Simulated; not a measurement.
Reactions of C2H7BSe, SMILES `CB[Se]C`.

Gas-phase electronic energies from the program, PBE0-D4/def2-TZVP geometries. CCSD(T)/CBS adds triple-zeta CCSD(T) − MP2 to the extrapolated MP2 energy (def2 sets, frozen cores). This one scheme is used for every species. Functionals use def2-TZVPP. Triplets are unrestricted, without spin–orbit coupling. def2 core potentials past Kr. For Ge, Se, Sn, Te outer-core shells are correlated without core-valence functions, which leaves a few kJ/mol of doubt a bond. Scalar relativity is left out up to krypton. One conformer a species, not always the lowest.

```csv
reaction,r2SCAN-D4 (kcal/mol)
`CB[Se]C` → `B[Se]C` + `[CH2]` (triplet),110.4
`CB[Se]C` + fluoromethane → `C[Se]BCF` + CH₄,0.9
`CB[Se]C` + HCl → `C[Se]BCl` + CH₄,-20.7
`CB[Se]C` + `C=C(N)[O][GeH3]` → `C[Se][BH][GeH3]` + `C=C(N)OC`,25.2
`CB[Se]C` + H–F → `C[Se]BF` + CH₄,-31.2
`CB[Se]C` + `[Cl][SnH3]` → `C[Se][SnH2][Cl]` + `BC`,5.2
`CB[Se]C` + `CCC(O)=S` → `CBCC(O)=S` + dimethyl selenide,19.6
`CB[Se]C` + `CB(C)[SiH3]` → `CBB(C)[SiH3]` + dimethyl selenide,34.6
`CB[Se]C` + `C[Te][SiH](O)F` → `C[Se][SiH](O)F` + `CB[Te]C`,1.0
`CB[Se]C` + H–F → `CBF` + `C[SeH]`,-13.8
```

Problem. Give the CCSD(T)/CBS values in the same order. (Estimate.)

Solution. The program gave: 115.0, 1.6, -19.6, 25.1, -28.4, 3.1, 20.5, 35.6, 0.5, -11.6 kcal/mol.

Largest T1 diagnostic: 0.015, for `CBCC(O)=S`.

Wall-clock times of runs on species here (2 to 15 atoms): PBE0-D4/def2-TZVPP single point (26 runs), 0.15 to 8.5 s each on 2 to 4 threads; CCSD(T)/def2-TZVPP single point (26 runs), 0.25 s to 17 min each on 2 to 4 threads, plus one NVIDIA H100 GPU for one of the runs. They ran on various AMD EPYC, Arm Neoverse and Intel Xeon processors (where recorded). Some hosts and some GPUs were shared, and the program was a development build.
